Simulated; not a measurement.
Reactions of `N[Si](N)(O)Cl`.

Calculated with an electronic-structure code (gas phase, PBE0-D4/def2-TZVP geometries, no zero-point term in ΔE). CCSD(T)/CBS is the MP2 limit (def2-TZVPP, def2-QZVPP) plus CCSD(T) − MP2 in def2-TZVPP, frozen cores. This one scheme is used for every species. Functionals use def2-TZVPP. For Br outer-core shells are correlated without core-valence functions, which leaves a few kJ/mol of doubt a bond. Scalar relativity is left out up to krypton. Each species was taken in one conformer, which may not be the lowest.

```
                                         reaction  CCSD(T)/CBS(def2) (kJ/mol)
   `N[Si](N)(O)Cl` + HBr → `N[Si](O)(Cl)Br` + NH₃                         -22
    `N[Si](N)(O)Cl` + H–F → `N[Si](O)(F)Cl` + NH₃                           ?
               `N[Si](N)(O)Cl` → `N[Si]Cl` + `NO`                         551
     `N[Si](N)(O)Cl` + NH₃ → `N[Si](N)(N)O` + HCl                           ?
    `N[Si](N)(O)Cl` + HBr → `N[Si](N)(O)Br` + HCl                           4
   `N[Si](N)(O)Cl` + HCl → `N[Si](O)(Cl)Cl` + NH₃                         -27
    `N[Si](N)(O)Cl` + NH₃ → `N[Si](N)(N)Cl` + H₂O                           ?
    `N[Si](N)(O)Cl` + H–F → `N[Si](N)(F)Cl` + H₂O                         -42
`N[Si](N)(O)Cl` + `C=C` → `C=C[Si](N)(N)Cl` + H₂O                         105
       `N[Si](N)(O)Cl` + H₂ → `N[SiH](N)Cl` + H₂O                          95
```

Q: Fill in the missing values. (Best estimate.)

A: Computed: `N[Si](N)(O)Cl` + H–F → `N[Si](O)(F)Cl` + NH₃: -77.8 kJ/mol; `N[Si](N)(O)Cl` + NH₃ → `N[Si](N)(N)O` + HCl: +48.1 kJ/mol; `N[Si](N)(O)Cl` + NH₃ → `N[Si](N)(N)Cl` + H₂O: +51.9 kJ/mol.

Largest T1 diagnostic: 0.013, for `N[Si]Cl`.

Wall-clock times of runs on species here (2 to 13 atoms): PBE0-D4/def2-TZVPP single point (19 runs), 0.05 to 5.5 s each on 2 to 4 threads, plus one NVIDIA H100 GPU for one of the runs; PBE0-D4/def2-TZVP vibrational analysis (17 runs), 0.15 s to 2.8 min each on 2 to 4 threads, plus one NVIDIA H100 GPU for one of the runs. They ran on various AMD EPYC, Arm Neoverse and Intel Xeon processors (where recorded). Some hosts and some GPUs were shared, and the program was a development build.
